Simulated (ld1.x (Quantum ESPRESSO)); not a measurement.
**LDA (PZ) PAW dataset for lead, fully relativistic all-electron reference.**

ld1.x (Quantum ESPRESSO) 7.5 was run on this input:

```
&input
   title='Pb', zed=82., rel=2, dft='PZ', iswitch=3,
   config='[Xe] 4f14 5d10 6s2 6p2', rel_dist='average',
   nld=5, rlderiv=2.55, eminld=-4.0, emaxld=5.0, deld=0.02
 /
 &inputp
   pseudotype=3, lpaw=.true., tm=.true., lloc=-1, rcloc=1.25,
   nlcc=.true., new_core_ps=.true., rcore=1.10,
   which_augfun='PSQ', rmatch_augfun=1.50,
   file_pseudopw='Pb.UPF', file_wfcaegen='ae.wfc', file_wfcncgen='nc.wfc', file_beta='beta', file_chi='chi', file_wfcusgen='us.wfc'
 /
6
6S  1  0   2.00   0.00  1.30  1.65  0.0
6S  1  0   0.00   1.75  1.30  1.65  0.0
6P  2  1   2.00   0.00  2.20  2.35  0.0
6P  2  1   0.00   1.15  2.20  2.35  0.0
5D  3  2  10.00   0.00  1.75  1.90  0.0
5D  3  2   0.00  -0.80  1.75  1.90  0.0
 &test
   configts(1)='5d10 6s2 6p2'
 /
```

Command:

```bash
ld1.x < Pb.in > Pb.out
```

The program printed (shortened: banner, matrices, multipoles, cross overlaps and the repeated all-electron block are left out):

```
[... start of the log left out ...]
      Wfc-us  6S rcutus= 1.638  Estimated cut-off energy=    44.39 Ry
      Wfc-us  6S rcutus= 1.638  Estimated cut-off energy=    17.90 Ry
      Wfc-us  6P rcutus= 2.324  Estimated cut-off energy=    13.78 Ry
      Wfc-us  6P rcutus= 2.324  Estimated cut-off energy=    13.35 Ry
      Wfc-us  6P rcutus= 2.324  Estimated cut-off energy=    16.68 Ry
      Wfc-us  6P rcutus= 2.324  Estimated cut-off energy=    15.39 Ry
      Wfc-us  5D rcutus= 1.903  Estimated cut-off energy=    33.12 Ry
      Wfc-us  5D rcutus= 1.903  Estimated cut-off energy=    32.95 Ry
      Wfc-us  5D rcutus= 1.903  Estimated cut-off energy=    44.94 Ry
      Wfc-us  5D rcutus= 1.903  Estimated cut-off energy=    39.92 Ry

     Required augmentation: PSQ   radius:    1.500000

     Q pseudized with Bessel functions
     Expected ecutrho=     186.9494 due to l1=  2   l2=  2

     Estimated PAW energy = -855.092387 Ryd

     ------------------- End of pseudopotential generation -------------------

     Computing logarithmic derivative in   2.55244

       Warning: n=1, l=0 expected 0 nodes, found 1
       Setting wfc to zero for this iteration
       (This warning will only be printed once per wavefunction)

       Zero norm: self consistency problem; state:  3 (l=  0, j=0.5)

 %%%%%%%%%%%%%%%%%%%%%%%%%%%%%%%%%%%%%%%%%%%%%%%%%%%%%%%%%%%%%%%%%%%%%%%%%%%%%%
     Error in routine new_paw_hamiltonian (1):
     negative rho
 %%%%%%%%%%%%%%%%%%%%%%%%%%%%%%%%%%%%%%%%%%%%%%%%%%%%%%%%%%%%%%%%%%%%%%%%%%%%%%

     stopping ...
```

The run stopped because the pseudo-density turned negative during the self-consistent test, most likely because a state had been found with a wrong node count and its wave set to zero before.

The run took about 1 s on one core of a shared server CPU.
